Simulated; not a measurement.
A set of 12 reactions (redistribution), with CCSD(T)/CBS values in kJ/mol:

```csv
reaction,ΔE
`C=N[CH2][GeH3]` + `C/C([SiH3])=C\F` → `C/[C]([GeH3])=C\F` + `C=NC[SiH3]`,4.4
`O[SiH](O)[AlH2]` + `[SiH3]OCCS` → `O[SiH]([AlH2])S` + `OCCO[SiH3]`,47.0
`C=C[Si](F)(F)F` + `[F][Ti]1234([Cl])([Cl])[C@H]5[C@@H]1[C@@H]2[C@@H]3[C@H]54` → `C=C[Si](F)(F)Cl` + `[F][Ti]1234([F])([Cl])[C@H]5[C@@H]1[C@@H]2[C@@H]3[C@H]54`,50.1
`[AlH2][NH][SiH3]` + `C[Si](O)([SiH3])S` → `O[Si]([SiH3])([SiH3])S` + `C[NH][AlH2]`,146.1
`CB(C)[SiH2]Cl` + `NC[NH][AlH2]` → `CB(N)[SiH2]Cl` + `CC[NH][AlH2]`,-155.3
`CO[SiH](N)[SiH3]` + `[SH][Al]([SH])[SH]` → `CO[SiH]([SiH3])S` + `[NH2][Al]([SH])[SH]`,11.3
`N[SiH]([AlH2])[SiH3]` + `[CH3][Zn][CH2]S` → `[CH3][Zn][CH2][AlH2]` + `N[SiH]([SiH3])S`,-156.0
`C=[C](Cl)[AlH][SiH3]` + `FC(S)[TeH]` → `F[CH](S)[AlH][SiH3]` + `C=C(Cl)[TeH]`,2.2
`F[SiH2][GaH2]` + `C#CB(C)C` → `C#C[SiH2][GaH2]` + `CB(C)F`,-15.1
`O[SiH2][AlH2]` + `BC(O)[SiH3]` → `O[SiH2]C(O)[SiH3]` + `[BH2][AlH2]`,39.5
`CS[SiH2][SeH]` + `ClB[SiH]1C[SiH2]1` → `CS[SiH2]BCl` + `[SeH][SiH]1C[SiH2]1`,25.5
`F[SiH2][InH2]` + `CNC[SiH2]Cl` → `F[SiH2]C[SiH2]Cl` + `C[NH][InH2]`,-108.7
```

Gas-phase electronic energies from the program, PBE0-D4/def2-TZVP geometries. CCSD(T)/CBS adds triple-zeta CCSD(T) − MP2 to the extrapolated MP2 energy (def2 sets, frozen cores). This one scheme is used for every species. Double bonds are as drawn, so ΔE can hold a change between cis and trans. Functionals use def2-TZVPP. B3LYP here is the variant with VWN-RPA as its local correlation; programs differ in this. def2 core potentials past Kr. For Ga, Ge, In, Se, Te, Ti outer-core shells are correlated without core-valence functions, which leaves a few kJ/mol of doubt a bond. Scalar relativity is left out up to krypton. Each species was taken in one conformer, which may not be the lowest. Close contacts that the SMILES don't draw, and that count in the energies: S···Al 2.49 Å in `O[SiH]([AlH2])S`; Al···S 2.55 Å in `F[CH](S)[AlH][SiH3]`.

Task: Give the mean, mean absolute and largest difference (level minus CCSD(T)/CBS, kJ/mol) for: PBE-D4, r2SCAN-D4, PBE0-D4, B3LYP-D4, ωB97X-V, r2SCAN, B3LYP, MP2/def2-TZVPP, CCSD(T)/def2-TZVPP, HF/def2-QZVPP, MP2/def2-QZVPP, SCS-MP2/def2-QZVPP, HF/CBS(def2), MP2/CBS(def2). (An estimate is asked.)

Result: the program gave:
```json
{"level": "PBE-D4", "mean": "-1.6", "mean absolute": "13.0", "largest": "-27.0"}
{"level": "r2SCAN-D4", "mean": "-1.6", "mean absolute": "6.6", "largest": "-17.0"}
{"level": "PBE0-D4", "mean": "-0.9", "mean absolute": "9.5", "largest": "20.9"}
{"level": "B3LYP-D4", "mean": "0.1", "mean absolute": "4.5", "largest": "14.9"}
{"level": "ωB97X-V", "mean": "-1.4", "mean absolute": "5.1", "largest": "-20.0"}
{"level": "r2SCAN", "mean": "-1.6", "mean absolute": "6.7", "largest": "-16.6"}
{"level": "B3LYP", "mean": "0.8", "mean absolute": "5.0", "largest": "-14.2"}
{"level": "MP2/def2-TZVPP", "mean": "-0.7", "mean absolute": "4.3", "largest": "-11.5"}
{"level": "CCSD(T)/def2-TZVPP", "mean": "-0.9", "mean absolute": "1.8", "largest": "-5.3"}
{"level": "HF/def2-QZVPP", "mean": "3.7", "mean absolute": "9.3", "largest": "24.1"}
{"level": "MP2/def2-QZVPP", "mean": "0.0", "mean absolute": "4.9", "largest": "-12.5"}
{"level": "SCS-MP2/def2-QZVPP", "mean": "0.4", "mean absolute": "3.9", "largest": "8.2"}
{"level": "HF/CBS(def2)", "mean": "3.8", "mean absolute": "9.4", "largest": "24.4"}
{"level": "MP2/CBS(def2)", "mean": "0.1", "mean absolute": "5.3", "largest": "-13.1"}
```

The largest T1 diagnostic in the set is 0.020, for `[F][Ti]1234([Cl])([Cl])[C@H]5[C@@H]1[C@@H]2[C@@H]3[C@H]54` (customary mark 0.02).

CCSD(T)/CBS is a level of theory with its own doubt, and the functionals carry their triple-zeta basis error, so these figures describe this set and don't rank the functionals.

Wall times of runs on species here (6 to 14 atoms): PBE-D4/def2-TZVPP single point (48 runs), 0.7 to 14 s each on 2 to 4 threads, plus one NVIDIA H100 GPU for 3 of the runs; B3LYP-D4/def2-TZVPP single point (48 runs), 1 to 20 s each on 2 to 4 threads, plus one NVIDIA H100 GPU for 3 of the runs; wB97X-V/def2-TZVPP single point (48 runs), 2 to 25 s each on 2 to 4 threads, plus one NVIDIA H100 GPU for 3 of the runs; CCSD(T)/def2-QZVPP single point (3 runs), 9.5 s to 3.7 min each on 2 threads, plus one NVIDIA H100 GPU for 2 of the runs; PBE0-D4/def2-TZVP relaxation (48 runs), 3.6 s to 4.1 min each on 2 to 4 threads, plus one NVIDIA H100 GPU for 4 of the runs; CCSD(T)/def2-TZVPP single point (46 runs), 2.7 s to 10 min each on 2 to 4 threads, plus one NVIDIA H100 GPU for 4 of the runs. They ran on various AMD EPYC, Arm Neoverse and Intel Xeon processors (where recorded). Some hosts and some GPUs were shared with other jobs. The program was a development build.
